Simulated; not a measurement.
Species: C₃H₄Cl, net charge 0, doublet state. SMILES: [C](CCl)=C

Atoms: C1, C2, C3, Cl4, H5, H6, H7, H8. Bonds: C1-C2, C1-H5, C1-H6, C2-C3, C3-Cl4, C3-H7, C3-H8.

Bond lengths (Å) and angles (degrees) optimised at HF/STO-3G with the program; HF/3-21G with the program; HF/6-31G* with the program; MP2/6-31G* with the program, each started from the B3LYP-D3(BJ)/def2-TZVP structure of the last column. A row stands for all coordinates that are equal there; 9 of 14 kinds are shown. 6-31G* holds six Cartesian d functions. No wavenumbers were computed at HF/STO-3G, MP2/6-31G*, so these may be saddle points.

```json
[
 {"coordinate": "C1-C2", "HF/STO-3G": "1.355", "HF/3-21G": "1.320", "HF/6-31G*": "1.323", "MP2/6-31G*": "1.286", "B3LYP-D3(BJ)/def2-TZVP": "1.299"},
 {"coordinate": "C1-H5", "HF/STO-3G": "1.083", "HF/3-21G": "1.073", "HF/6-31G*": "1.076", "MP2/6-31G*": "1.086", "B3LYP-D3(BJ)/def2-TZVP": "1.085"},
 {"coordinate": "C1-H6", "HF/STO-3G": "1.085", "HF/3-21G": "1.077", "HF/6-31G*": "1.079", "MP2/6-31G*": "1.091", "B3LYP-D3(BJ)/def2-TZVP": "1.091"},
 {"coordinate": "C2-C3", "HF/STO-3G": "1.508", "HF/3-21G": "1.455", "HF/6-31G*": "1.475", "MP2/6-31G*": "1.464", "B3LYP-D3(BJ)/def2-TZVP": "1.439"},
 {"coordinate": "C3-Cl4", "HF/STO-3G": "1.824", "HF/3-21G": "1.937", "HF/6-31G*": "1.808", "MP2/6-31G*": "1.806", "B3LYP-D3(BJ)/def2-TZVP": "1.856"},
 {"coordinate": "C3-H7", "HF/STO-3G": "1.093", "HF/3-21G": "1.076", "HF/6-31G*": "1.079", "MP2/6-31G*": "1.091", "B3LYP-D3(BJ)/def2-TZVP": "1.088"},
 {"coordinate": "C1-C2-C3", "HF/STO-3G": "135.2", "HF/3-21G": "140.4", "HF/6-31G*": "139.3", "MP2/6-31G*": "141.3", "B3LYP-D3(BJ)/def2-TZVP": "145.5"},
 {"coordinate": "C2-C3-Cl4", "HF/STO-3G": "112.6", "HF/3-21G": "110.5", "HF/6-31G*": "112.8", "MP2/6-31G*": "112.5", "B3LYP-D3(BJ)/def2-TZVP": "111.9"},
 {"coordinate": "C2-C1-H5", "HF/STO-3G": "120.9", "HF/3-21G": "121.2", "HF/6-31G*": "121.0", "MP2/6-31G*": "122.1", "B3LYP-D3(BJ)/def2-TZVP": "122.3"}
]
```

Mean signed difference of all 7 bond lengths from B3LYP-D3(BJ)/def2-TZVP: HF/STO-3G 0.013 Å, HF/3-21G 0.010 Å, HF/6-31G* -0.004 Å, MP2/6-31G* -0.004 Å.
